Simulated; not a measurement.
Mulliken charges of CH$_{4}$BClSe (`C[Se]BCl`) from B3LYP/def2-TZVPP (PBE0-D4/def2-TZVP geometry).

```json
{"atom": "C1", "x (Å)": "-0.051", "y (Å)": "1.350", "z (Å)": "0.191", "charge (e)": "-0.357"}
{"atom": "Se2", "x (Å)": "1.231", "y (Å)": "-0.121", "z (Å)": "0.233", "charge (e)": "0.068"}
{"atom": "B3", "x (Å)": "0.085", "y (Å)": "-1.567", "z (Å)": "-0.235", "charge (e)": "-0.003"}
{"atom": "Cl4", "x (Å)": "0.736", "y (Å)": "-3.183", "z (Å)": "-0.349", "charge (e)": "-0.135"}
{"atom": "H5", "x (Å)": "0.278", "y (Å)": "2.078", "z (Å)": "-0.548", "charge (e)": "0.133"}
{"atom": "H6", "x (Å)": "-1.030", "y (Å)": "0.960", "z (Å)": "-0.075", "charge (e)": "0.126"}
{"atom": "H7", "x (Å)": "-0.085", "y (Å)": "1.810", "z (Å)": "1.177", "charge (e)": "0.133"}
{"atom": "H8", "x (Å)": "-1.072", "y (Å)": "-1.385", "z (Å)": "-0.450", "charge (e)": "0.035"}
```

Problem. By hand: the dipole of these point charges (1 e Å = 4.8032 D).

Solution. Σ q r = (-0.139, 0.534, 0.054) e Å, of length 0.554 e Å = 2.66 D.

Problem. How does the dipole of the full density compare? (Best estimate.)

Solution. Computed: (-0.192, 0.432, 0.027) e Å, 2.27 D; the point charges give 1.17 times that, at 10° from its direction.

Point charges leave out the atoms' own dipoles, such as those of lone pairs, and Mulliken's split depends on the basis, so the two needn't agree.

B3LYP here is the variant with VWN-RPA as its local correlation; programs differ in this.

Wall times of runs on this molecule (8 atoms): PBE0-D4/def2-TZVPP single point, 2.4 s; PBE0-D4/def2-TZVP relaxation, 76 s; PBE0-D4/def2-TZVP vibrational analysis, 91 s. They ran on 4 threads of Arm Neoverse V1. The hosts were shared, and the program was a development build.
